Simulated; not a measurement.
The gradient vanishes at this geometry of SnH2Cl (point group C2v).

```xyz
4

Sn     0.1269     0.2198     0.0000
H      1.8015     0.0177     0.0000
H     -0.8854     1.5690     0.0000
Cl    -1.0430    -1.8065     0.0000
```
Charge 0, spin multiplicity 2.

### Question
Is this stationary point a minimum or a saddle point for PBE/def2-TZVP with def2 ECPs, unrestricted? Give the evidence from the Hessian.

### Answer
First-order saddle, 912i cm⁻¹. Harmonic wavenumbers (cm⁻¹): 912i, 361, 413, 598, 1940, 1991. The lowest imaginary mode moves mainly H2, H3. Stepping along it and relaxing lowers the energy by 15.4 kcal/mol: the bonds are kept, in a shape that is pyramidal, angles summing to 320° (that point against this one: H–Sn 1.74 against 1.69 Å; sorted bond angles differing by up to 23°), and the point group is then Cs (minimum). At the final point <S²> = 0.75. Spin–orbit coupling is left out, which matters for heavy atoms.
